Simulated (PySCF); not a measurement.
Spinor energies of Cf⁸⁰⁺ (californium, charge +80)

Start: [Ar]. Calculated with PySCF 2.14 in an uncontracted even-tempered set (17 s from 12 bohr⁻², ratio 2.6; 15 p from 15 bohr⁻², ratio 2.6; 5 d from 15 bohr⁻², ratio 2.8; 3 f from 230 bohr⁻², ratio 2.8): generalised Hartree-Fock with the X2C-1e Hamiltonian and a Gaussian nucleus; spin-orbit coupling (SO) screened by Boettger's factors.

```tsv
spinor shell	electrons	ε, screened SO (eV)	weight of nominal j (screened SO)	rms radius, screened SO (bohr)
1s1/2	2	-143068.6	1.000	0.0138
2s1/2	2	-33294.7	1.000	0.0556
2p1/2	2	-32455.1	1.000	0.0462
2p3/2	4	-27114.0	1.000	0.0562
3s1/2	2	-13073.4	1.000	0.136
3p1/2	2	-12731.5	1.000	0.128
3p3/2	4	-11302.5	1.000	0.145
```

```csv
quantity,screened SO
E (hartree),-24830.93571
M_J,0
⟨J²⟩,0.000
⟨L²⟩,0.213
⟨S²⟩,0.213
```

Breit and QED terms are absent; they matter most for the inner s and p1/2 levels.

Densities and radii are taken from the X2C orbitals without a picture-change correction, which distorts them close to the nucleus.
